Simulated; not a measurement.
Born–Oppenheimer molecular dynamics of H$_{4}$O$_{3}$Si (8 atoms, charge 0, multiplicity 1). It starts at the highest image of a converged band. Of that band: The profile has 2 maxima (images 1, 5) with wells between them (image 2): this band takes more than one step, which may be the mechanism or a detour left from its start path. Neighbouring images differ by up to 3.3 eV, so the band resolves the path poorly. A vibrational analysis at the climbing image gives one clearly imaginary mode, 1457i cm⁻¹: a first-order saddle point.

Level of theory: RKS PBE0-D4/def2-SVP.

```
ensemble                      : NVE (velocity Verlet)
time step                     : 0.5 fs
steps asked                   : 200
starting velocities drawn for : 100 K
seed                          : 10308
```

First frame:

```xyz
8
Properties=species:S:1:pos:R:3
Si -0.422 -0.099 0.301
H 0.712 0.036 1.460
O 1.441 0.093 0.391
H 1.873 -0.763 0.229
O -0.919 0.998 -0.839
H -0.962 1.907 -0.525
O -0.527 -1.564 -0.491
H -0.966 -2.256 0.013
```

Task: What does the run give?

Result: All steps were run.

```yaml
steps_done: 200
time_covered: 100 fs
mean_temperature_over_the_second_half: 1158 K
spread_of_the_potential_energy_over_the_second_half: 10.3 meV per atom
mean_potential_energy_of_the_second_half_above_the_start: -102.6 meV per atom
```

The conserved energy stayed within 0.22 meV per atom of its start (net change 0.045 meV per atom), so the integration is sound. The kinetic energy rose, since the run started high on the potential surface and went downhill. It ends in pieces (H2O + H2O2Si), so much of that is their flight and rotation, not heat. A run of 0.1 ps of so small a system gives no equilibrium averages. The orbitals stay closed-shell, which can raise the energy where a bond breaks towards radicals; this wasn't checked here.

Task: What happens to the structure?

Result: Between its relaxed ends the band would form H2–O3 and break Si1–H2, Si1–O3. These pairs go: H2–O3 1.29 → 0.96 Å, Si1–H2 1.63 → 3.51 Å, Si1–O3 1.88 → 4.06 Å. In the last frame they stand as after the step (other bonds may differ from the relaxed reactants and products). It ends as H2O + H2O2Si. Pairs count as bonded within 1.25 times the sum of covalent radii (0.12 Å more for H–H). The details hang on the random start.

Task: How do temperature and energy run in time?

Result: 
| time (fs) | T (K) | potential energy less start (eV) | conserved less start (meV/atom) |
| --- | --- | --- | --- |
| 0 | 100 | 0.000 | 0.00 |
| 5 | 82 | 0.014 | 0.02 |
| 10 | 182 | -0.063 | 0.10 |
| 15 | 609 | -0.393 | 0.14 |
| 20 | 902 | -0.621 | 0.13 |
| 25 | 1221 | -0.869 | -0.02 |
| 30 | 1266 | -0.905 | -0.06 |
| 35 | 1309 | -0.939 | -0.17 |
| 40 | 1302 | -0.934 | -0.16 |
| 45 | 1287 | -0.920 | 0.03 |
| 50 | 1292 | -0.923 | 0.12 |
| 55 | 1160 | -0.821 | 0.10 |
| 60 | 1196 | -0.850 | -0.02 |
| 65 | 1105 | -0.780 | -0.05 |
| 70 | 999 | -0.698 | -0.04 |
| 75 | 998 | -0.697 | -0.04 |
| 80 | 1122 | -0.793 | -0.03 |
| 85 | 1283 | -0.918 | -0.07 |
| 90 | 1261 | -0.901 | 0.01 |
| 95 | 1201 | -0.853 | 0.06 |
| 100 | 1127 | -0.796 | 0.05 |

Run time: 6.3 min on 1 thread of Arm Neoverse V2, on a shared host, peak memory 0.15 GiB.
